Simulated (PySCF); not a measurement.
Intended: H4F2Si2 (SMILES F[SiH](F)[SiH3]), singlet, at a GFN2-xTB geometry, PySCF with DF-MP2/def2-SVP.

Input for PySCF:
```python
from pyscf import gto, scf, mp

mol = gto.Mole()
mol.atom = '''
    Si   -1.702673    0.188052    0.221085
    Si    0.581990   -0.013474    0.304442
    F     1.280199    1.034599   -0.691584
    F     1.053718   -1.393460   -0.366953
    H    -2.243937    0.036049   -1.133719
    H    -2.115688    1.503867    0.719708
    H    -2.334228   -0.828491    1.068762
    H     1.378168    0.074236    1.514705
'''
mol.basis = 'def2-svp'
mol.charge = 0
mol.spin = 0
mol.verbose = 4
mol.build()

mf = scf.RHF(mol)
mf = mf.density_fit(auxbasis='def2-universal-jkfit')
mf.kernel()

pt = mp.MP2(mf, frozen=[1, 2, 3, 4, 5, 6, 7, 8, 9, 10, 11, 12])
pt.kernel()
print('E(MP2) = %.10f' % pt.e_tot)
```

Output, abridged:

```
PySCF version 2.14.0

[INPUT] verbose = 4
[INPUT] num. atoms = 8
[INPUT] num. electrons = 50
[INPUT] charge = 0
[INPUT] spin (= nelec alpha-beta = 2S) = 0
[INPUT] symmetry False subgroup None
[INPUT] Mole.unit = angstrom
[INPUT] Symbol           X                Y                Z      unit          X                Y                Z       unit  Magmom
[INPUT]  1 Si    -1.702673000000   0.188052000000   0.221085000000 AA   -3.217585649692   0.355366777177   0.417790100249 Bohr   0.0
[INPUT]  2 Si     0.581990000000  -0.013474000000   0.304442000000 AA    1.099801707236  -0.025462169802   0.575312000815 Bohr   0.0
[INPUT]  3 F      1.280199000000   1.034599000000  -0.691584000000 AA    2.419225494942   1.955108758749  -1.306904352131 Bohr   0.0
[INPUT]  4 F      1.053718000000  -1.393460000000  -0.366953000000 AA    1.991238432524  -2.633257765536  -0.693440670588 Bohr   0.0
[INPUT]  5 H     -2.243937000000   0.036049000000  -1.133719000000 AA   -4.240426370778   0.068122737064  -2.142418412216 Bohr   0.0
[INPUT]  6 H     -2.115688000000   1.503867000000   0.719708000000 AA   -3.998070885029   2.841896757771   1.360051009658 Bohr   0.0
[INPUT]  7 H     -2.334228000000  -0.828491000000   1.068762000000 AA   -4.411051632291  -1.565621086667   2.019667472342 Bohr   0.0
[INPUT]  8 H      1.378168000000   0.074236000000   1.514705000000 AA    2.604360073640   0.140285708583   2.862377609509 Bohr   0.0

nuclear repulsion = 228.806797439853
number of shells = 40
number of NR pGTOs = 148
number of NR cGTOs = 84
basis = def2-svp
ecp = {}

******** <class 'pyscf.df.df_jk.DFRHF'> ********
method = DFRHF
initial guess = minao
damping factor = 0
level_shift factor = 0
DIIS = <class 'pyscf.scf.diis.CDIIS'>
diis_start_cycle = 1
diis_space = 8
diis_damp = 0
SCF conv_tol = 1e-09
SCF conv_tol_grad = None
SCF max_cycles = 50
direct_scf = False
Set gradient conv threshold to 3.16228e-05
Initial guess from minao.
******** <class 'pyscf.df.df.DF'> ********
auxbasis = def2-universal-jkfit
init E= -778.690419117503
  HOMO = -0.317710980616593  LUMO = 0.0501957541596458  gap/eV = 10.01125
cycle= 1 E= -778.727770920163  delta_E= -0.0374  |g|= 0.668  |ddm|= 2.45
  HOMO = -0.468682301273813  LUMO = 0.0605011388144634  gap/eV = 14.39981
cycle= 2 E= -778.805116843243  delta_E= -0.0773  |g|= 0.39  |ddm|= 0.777
  HOMO = -0.4512572196054  LUMO = 0.0933361533816362  gap/eV = 14.81914
cycle= 3 E= -778.830537695108  delta_E= -0.0254  |g|= 0.0452  |ddm|= 0.272
  HOMO = -0.44395294170931  LUMO = 0.10461617075941  gap/eV = 14.92733
cycle= 4 E= -778.83147306936  delta_E= -0.000935  |g|= 0.00933  |ddm|= 0.0721
  HOMO = -0.447659935366814  LUMO = 0.102906637603639  gap/eV = 14.98168
cycle= 5 E= -778.831525241193  delta_E= -5.22e-05  |g|= 0.00171  |ddm|= 0.0201
  HOMO = -0.447850861633739  LUMO = 0.102825979276633  gap/eV = 14.98468
cycle= 6 E= -778.831527767781  delta_E= -2.53e-06  |g|= 0.000328  |ddm|= 0.00577
  HOMO = -0.447850286034706  LUMO = 0.102857001547488  gap/eV = 14.98551
cycle= 7 E= -778.831527858561  delta_E= -9.08e-08  |g|= 6.87e-05  |ddm|= 0.00114
  HOMO = -0.447846698868236  LUMO = 0.102856567686232  gap/eV = 14.98540
cycle= 8 E= -778.831527862401  delta_E= -3.84e-09  |g|= 1.9e-05  |ddm|= 0.000198
  HOMO = -0.447843331963048  LUMO = 0.102857649625413  gap/eV = 14.98534
cycle= 9 E= -778.831527862744  delta_E= -3.43e-10  |g|= 4.91e-06  |ddm|= 5.25e-05
  HOMO = -0.447843771928655  LUMO = 0.102857310483015  gap/eV = 14.98534
Extra cycle  E= -778.831527862761  delta_E= -1.67e-11  |g|= 2.34e-06  |ddm|= 1.09e-05
converged SCF energy = -778.831527862761

******** <class 'pyscf.mp.dfmp2.DFRMP2'> ********
nocc = 13, nmo = 72
frozen orbitals [1, 2, 3, 4, 5, 6, 7, 8, 9, 10, 11, 12]
E(DFRMP2) = -779.342875748563  E_corr = -0.51134788580191
E(SCS-DFRMP2) = -779.337135991279  E_corr = -0.505608128518636
E_corr(same-spin) = -0.124626155127295
E_corr(oppo-spin) = -0.386721730674615
E(MP2) = -779.3428757486
```

Question: What went wrong, and how is it mended?

Answer: The frozen orbitals were listed from 1, but PySCF counts from 0. The run ends without an error, but with the wrong result: -779.34288 Eh against -779.39650 Eh for the correct input (33.65 kcal/mol). Signs: MP2 correlation energy -0.5113 Eh in place of -0.5650 Eh. Mend: frozen=12.
```diff
-pt = mp.MP2(mf, frozen=[1, 2, 3, 4, 5, 6, 7, 8, 9, 10, 11, 12])
+pt = mp.MP2(mf, frozen=12)
 pt.kernel()
```
